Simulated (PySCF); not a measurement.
**Electric field gradients and quadrupole coupling constants**

Compound: C6H11OS (charge -1).
Cartesian coordinates in Å at the GFN2-xTB level; atoms count from 1:
```xyz
19
C6H11OS angstrom
C     -3.0722   -0.1823   -0.3359
C     -1.7320   -0.5659    0.2789
C     -0.6340    0.4403   -0.0441
C      0.6580    0.1069    0.7062
O      0.6338   -0.1268    1.9171
C      1.9010    0.1887   -0.1051
C      3.1971    0.3020    0.6676
S      1.5064   -1.4967   -0.6626
H     -2.9887   -0.1226   -1.4203
H     -3.8362   -0.9201   -0.0920
H     -3.4016    0.7886    0.0349
H     -1.8216   -0.6375    1.3650
H     -1.4140   -1.5414   -0.0943
H     -0.4494    0.4634   -1.1189
H     -0.9425    1.4432    0.2814
H      1.8549    0.8899   -0.9462
H      3.3532    1.3317    0.9991
H      3.1381   -0.3432    1.5415
H      4.0401   -0.0088    0.0505
```

Field gradients from the PBE0/pcSseg-1 density (PySCF, non-relativistic), principal values in atomic units, ordered |Vxx| ≤ |Vyy| ≤ |Vzz|:

| atom | Vxx | Vyy | Vzz |
| --- | --- | --- | --- |
| O5 | 0.5796 | 0.9396 | -1.5192 |
| S8 | -0.9100 | -1.9510 | 2.8610 |

Question: Find the asymmetry η = (Vxx − Vyy)/Vzz and the couplings χ = eQV/h (234.96 MHz × Q in barn × V in au), with Q(17O) = −0.0256 b, Q(33S) = −0.0678 b.

Answer: 
| atom | environment | nucleus | η | χzz (MHz) | χxx (MHz) | χyy (MHz) |
| --- | --- | --- | --- | --- | --- | --- |
| O5 | ketone oxygen | 17O | 0.24 | 9.14 | -3.49 | -5.65 |
| S8 | thiolate sulfur | 33S | 0.36 | -45.58 | 14.50 | 31.08 |

Question: What is Vzz at O5 in SI units (1 au = 9.71736 × 10²¹ V/m²)?

Answer: -1.5192 au = -14.763 × 10²¹ V/m².

Question: And the gradient at the other heavy atoms, for which no coupling is worked out here?

Answer: 
```json
{"atom": "C1", "environment": "methyl carbon", "Vzz (au)": "-0.019", "η": "0.65"}
{"atom": "C2", "environment": "chain CH2 carbon", "Vzz (au)": "-0.099", "η": "0.93"}
{"atom": "C3", "environment": "sp3 carbon next to a carbonyl", "Vzz (au)": "0.051", "η": "0.54"}
{"atom": "C4", "environment": "ketone carbonyl carbon", "Vzz (au)": "0.514", "η": "0.12"}
{"atom": "C6", "environment": "sp3 carbon bound to sulfur", "Vzz (au)": "0.155", "η": "0.33"}
{"atom": "C7", "environment": "methyl carbon", "Vzz (au)": "-0.068", "η": "0.42"}
```

Question: What couplings would deuterons (Q(2H) = 0.00286 b) have in place of the hydrogens, at this geometry?

Answer: 
| atom | bonded to | bond length (Å) | Vzz (au) | η | χzz (kHz) |
| --- | --- | --- | --- | --- | --- |
| H9 | C1 | 1.089 | 0.3157 | 0.00 | 212 |
| H10 | C1 | 1.090 | 0.3176 | 0.00 | 213 |
| H11 | C1 | 1.090 | 0.3152 | 0.01 | 212 |
| H12 | C2 | 1.092 | 0.3041 | 0.00 | 204 |
| H13 | C2 | 1.092 | 0.3004 | 0.01 | 202 |
| H14 | C3 | 1.091 | 0.3065 | 0.05 | 206 |
| H15 | C3 | 1.099 | 0.3009 | 0.02 | 202 |
| H16 | C6 | 1.096 | 0.3047 | 0.06 | 205 |
| H17 | C7 | 1.093 | 0.3136 | 0.02 | 211 |
| H18 | C7 | 1.088 | 0.3134 | 0.02 | 211 |
| H19 | C7 | 1.090 | 0.3169 | 0.01 | 213 |

Isolated species at its GFN2-xTB geometry (one conformer only). The pcSseg-1 basis has no diffuse functions, a weakness for an anion. GFN2-xTB bond lengths can be off by several hundredths of an ångström, more for odd bonds, and the gradients follow them. A larger basis could move these couplings by a tenth or more.

Time and hardware: the PBE0/pcSseg-1 NMR shielding run behind this (19 atoms in its input) needed 47 s (wall time) on one thread of Intel Xeon Platinum 8259CL, with a peak memory of 0.81 GiB. The host was shared with other jobs.
